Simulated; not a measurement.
Isolated molecules relaxed with PBE0-D4/def2-TZVP; ΔE leaves out vibrations. CCSD(T)/CBS is the MP2 limit (def2-TZVPP, def2-QZVPP) plus CCSD(T) − MP2 in def2-TZVPP, frozen cores. This one scheme is used for every species. Functionals use def2-TZVPP. Each species was taken in one conformer, which may not be the lowest.

Reaction (ligand exchange at the Al–O bond): `[CH3][AlH][O]BN` + `O[SiH3]` → `[CH3][AlH][O][SiH3]` + `NBO`

| species | PBE energy (Eh) |
| --- | --- |
| `[CH3][AlH][O]BN` | -439.42053 |
| `O[SiH3]` | -366.95617 |
| `[CH3][AlH][O][SiH3]` | -649.18303 |
| `NBO` | -157.20138 |

(1) Work out ΔE.

Largest T1 diagnostic among the species: 0.012.

## Answers

(1) ΔE = (-649.18303) + (-157.20138) − (-439.42053) − (-366.95617) = -0.00771 Eh = -20.2 kJ/mol. CCSD(T)/CBS gives -22.3 kJ/mol.

Wall times of runs on species here: PBE0-D4/def2-TZVP vibrational analysis (3 runs), 22 s to 3.6 min each. They ran on 2 threads (processor not recorded). Development build of the program.
